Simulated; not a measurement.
Results of a calculation; reference values are marked as such.
All-electron atom: Cm+ in [Rn] 5f7 7s2. Level of theory: non-relativistic Kohn-Sham, PBEsol, spin-unpolarised, spherical densities, point nucleus; relativity is left out, which matters for an element this heavy (a radial shooting solver on a logarithmic mesh with Libxc functionals).

X-ray form factor f0, the Fourier transform of the density (f0(0) = 95):

| sin(theta)/lambda (1/angstrom) | f0 (electrons) |
|---|---|
| 0.05 | 93.471 |
| 0.1 | 89.784 |
| 0.15 | 85.327 |
| 0.2 | 80.709 |
| 0.25 | 76.095 |
| 0.3 | 71.641 |
| 0.4 | 63.712 |
| 0.5 | 57.173 |
| 0.6 | 51.674 |
| 0.8 | 42.901 |
| 1 | 36.425 |
| 1.25 | 30.270 |
| 1.5 | 25.197 |
| 2 | 17.781 |

Time and hardware: the calculation behind this took 0.15 s of wall time on one thread (processor not recorded).
